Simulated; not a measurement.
Reactions of C₅H₁₂O, SMILES `CC(C)CCO`.

Isolated molecules relaxed with PBE0-D4/def2-TZVP; ΔE leaves out vibrations. CBS: MP2 limit from def2 TZ/QZ plus the TZ coupled-cluster correction, frozen cores. This one scheme is used for every species. Functionals use def2-TZVPP. def2 core potentials past Kr. For Ga, Se, W outer-core shells are correlated without core-valence functions, which leaves a few kJ/mol of doubt a bond. Scalar relativity is left out up to krypton. Each species was taken in one conformer, which may not be the lowest.

```tsv
reaction	CCSD(T)/CBS(def2) (eV)
`CC(C)CCO` + `OCCO` → `OCCOCCO` + `CCC`	?
`CC(C)CCO` + H₂O → `OCCO` + `CCC`	?
`CC(C)CCO` + `O[SiH2]S[SiH2]Cl` → `CO[SiH2]S[SiH2]Cl` + `CCCCO`	0.68
`CC(C)CCO` + `C[SeH]` → `C[Se]CO` + `CC(C)C`	-0.07
`CC(C)CCO` + `[NH]=[W](=[NH])([OH])[OH]` → `C[O][W](=[NH])(=[NH])[OH]` + `CCCCO`	0.57
`CC(C)CCO` + `C[CH](C)[Ga]([OH])[SH]` → `CC(C)[O][Ga]([SH])[CH](C)C` + `CCO`	0.39
`CC(C)CCO` + HCl → `CC(C)CCl` + CH₃OH	0.27
`CC(C)CCO` + H₂S → `CC(C)CCS` + H₂O	?
`CC(C)CCO` + `CNB[SiH3]` → `CNB(C)[SiH3]` + `CCCCO`	-0.33
`CC(C)CCO` + `OC[SiH2]O` → `COC[SiH2]O` + `CCCCO`	0.49
```

Q: Fill in the missing values. (Estimate.)

A: the program gave: `CC(C)CCO` + `OCCO` → `OCCOCCO` + `CCC`: +0.39 eV; `CC(C)CCO` + H₂O → `OCCO` + `CCC`: +0.52 eV; `CC(C)CCO` + H₂S → `CC(C)CCS` + H₂O: -0.42 eV.

Largest T1 diagnostic: 0.020, for `[NH]=[W](=[NH])([OH])[OH]`.

Wall-clock times of runs on species here (2 to 24 atoms): PBE0-D4/def2-TZVPP single point (25 runs), 0.2 to 13 s each on 2 to 4 threads, plus one NVIDIA H100 GPU for 6 of the runs; PBE0-D4/def2-TZVP vibrational analysis (16 runs), 0.8 s to 5 min each on 2 to 4 threads. They ran on various AMD EPYC, Arm Neoverse and Intel Xeon processors (where recorded). Some hosts and some GPUs were shared, and the program was a development build.
